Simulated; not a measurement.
Results of a calculation; reference values are marked as such.
The radon ion Rn+, configuration [Hg] 6p4 7s1 (not the ground configuration).

Level of theory: scalar-relativistic Kohn-Sham, exchange-only PBE, spin-polarised, spherical densities, finite nucleus; open shells are filled with parallel spins first (spin-orbit coupling, left out, can overturn this in heavy ions); Fermi nuclear charge, rms radius 5.6915 fm (a radial shooting solver on a logarithmic mesh with Libxc functionals).

Energy parts (hartree):
| part | energy |
|---|---|
| total | -23541.3663 |
| kinetic | 26980.5774 |
| electron-nucleus | -59015.0406 |
| Hartree | 8906.7942 |
| exchange | -413.6973 |

Orbitals (lengths in bohr, moments of r in powers of bohr; r(max) is where P^2 peaks):
\begin{tabular}{lrrrr}
orbital & occ. & eigenvalue (hartree) & <r> & r(max) \\ \hline
1s up & 1 & -3622.235 & 0.01504 & 0.009128 \\
1s down & 1 & -3622.233 & 0.01504 & 0.009128 \\
2s up & 1 & -660.0463 & 0.06326 & 0.05343 \\
2s down & 1 & -660.0455 & 0.06326 & 0.05343 \\
2p up & 3 & -560.0171 & 0.05800 & 0.04490 \\
2p down & 3 & -560.0158 & 0.05800 & 0.04490 \\
3s up & 1 & -162.2168 & 0.1632 & 0.1508 \\
3s down & 1 & -162.2156 & 0.1632 & 0.1508 \\
3p up & 3 & -133.9174 & 0.1660 & 0.1519 \\
3p down & 3 & -133.9161 & 0.1660 & 0.1519 \\
3d up & 5 & -106.7372 & 0.1506 & 0.1239 \\
3d down & 5 & -106.7360 & 0.1506 & 0.1239 \\
4s up & 1 & -39.00384 & 0.3567 & 0.3375 \\
4s down & 1 & -39.00185 & 0.3567 & 0.3375 \\
4p up & 3 & -29.73408 & 0.3817 & 0.3577 \\
4p down & 3 & -29.73194 & 0.3817 & 0.3577 \\
4d up & 5 & -19.53110 & 0.3988 & 0.3622 \\
4d down & 5 & -19.52869 & 0.3988 & 0.3622 \\
4f up & 7 & -8.40984 & 0.4072 & 0.3207 \\
4f down & 7 & -8.40718 & 0.4071 & 0.3207 \\
5s up & 1 & -7.85219 & 0.7689 & 0.7197 \\
5s down & 1 & -7.84646 & 0.7689 & 0.7198 \\
5p up & 3 & -5.14508 & 0.8708 & 0.8006 \\
5p down & 3 & -5.13909 & 0.8702 & 0.8007 \\
5d up & 5 & -2.15121 & 1.077 & 0.9352 \\
5d down & 5 & -2.13813 & 1.071 & 0.9345 \\
6s up & 1 & -1.24437 & 1.823 & 1.637 \\
6s down & 1 & -1.18459 & 1.807 & 1.622 \\
6p up & 3 & -0.68737 & 2.295 & 1.999 \\
6p down & 1 & -0.61633 & 2.295 & 1.984 \\
6d up & 0 & -0.20630 & 4.007 & 3.234 \\
7s up & 1 & -0.26477 & 4.624 & 4.147 \\
7p up & 0 & -0.16545 & 6.086 & 5.469 \\
\end{tabular}

The highest occupied level is 7s up at -7.205 eV. The spin density at the nucleus is 62.02 e/bohr^3 (1s -0.98, 2s 0.49, 3s 0.45, 4s 0.17, 5s 0.86, 6s -21.06, 7s 82.09). Spin moment in Bohr magnetons: 3.

The calculation behind this took 0.36 s on one thread (processor not recorded).
